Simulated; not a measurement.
C₄H₁₀Zn, triplet, geometry from GFN2-xTB (such geometries of metal compounds can be far from the true shape) (a higher spin typed on purpose: for a closed-shell molecule this is an excited state). Base run: PBE0/def2-SV(P) run with an electronic-structure code.

The program was given this input:
Input:
```yaml
crystal:
  periodic: [false, false, false]
  atoms:
    - {symbol: Zn, position_ang: [-0.37528979, 0.18243967, 0.99339466]}
    - {symbol: C, position_ang: [1.69930461, -0.68589563, -0.02525953]}
    - {symbol: C, position_ang: [1.52989648, -2.16325062, -0.19280947]}
    - {symbol: H, position_ang: [2.43563050, -0.40861454, 0.72142499]}
    - {symbol: H, position_ang: [1.83102170, -0.14668714, -0.95367365]}
    - {symbol: H, position_ang: [0.73111761, -2.39310900, -0.89637408]}
    - {symbol: H, position_ang: [1.31002125, -2.64887367, 0.75799703]}
    - {symbol: H, position_ang: [2.44888771, -2.61766265, -0.58457780]}
    - {symbol: C, position_ang: [-1.18070437, 0.43394040, -1.32714972]}
    - {symbol: C, position_ang: [-0.78886695, 1.80282015, -1.78750946]}
    - {symbol: H, position_ang: [-2.24946250, 0.30148551, -1.19762412]}
    - {symbol: H, position_ang: [-0.73181495, -0.36987472, -1.89486316]}
    - {symbol: H, position_ang: [0.29386078, 1.91129168, -1.83095053]}
    - {symbol: H, position_ang: [-1.19244613, 2.57397888, -1.13126329]}
    - {symbol: H, position_ang: [-1.17590079, 1.99918975, -2.79556629]}
basis:
  gaussian:
    orbitals: def2-SV_P_.json
hamiltonian:
  xc: pbe0
magnetization: {spin_polarized: true, initial_magnetization: 2}
```
The basis file holds def2-SV(P) in the JSON format of the Basis Set Exchange.

Variants of this job, named by their change:

| change | basis functions | E (Eh) |
|---|---|---|
| base | 100 | -1936.87267 |
| basis = ANO-RCC-VDZP; relativity = spin-free X2C | 140 | -1953.89825 |
| basis = x2c-SVPall; relativity = spin-free X2C; nucleus = Gaussian | 142 | -1953.40000 |
| basis = jorge-DZP-DKH; relativity = spin-free X2C; nucleus = Gaussian | 153 | -1953.65522 |
| basis = ANO-RCC-VDZP; relativity = spin-free X2C; nucleus = Gaussian | 140 | -1953.88936 |
| basis = x2c-SVPall; relativity = none | 142 | -1931.08538 |
| basis = jorge-DZP-DKH; relativity = none | 153 | -1932.23877 |
| basis = x2c-SVPall; relativity = spin-free X2C | 142 | -1953.40714 |
| basis = jorge-DZP-DKH; relativity = spin-free X2C | 153 | -1953.66308 |
| basis = ANO-RCC-VDZP; relativity = none | 140 | -1928.21208 |

Totals shift with the method and basis; they matter in differences.

The program warned in this series: the basis is contracted for relativity, which the run leaves out.

Basis sets contracted for a relativistic Hamiltonian are a mismatch without it, so the rows without relativity aren't non-relativistic limits. No row has spin-orbit coupling; sets with core potentials leave out the core electrons.
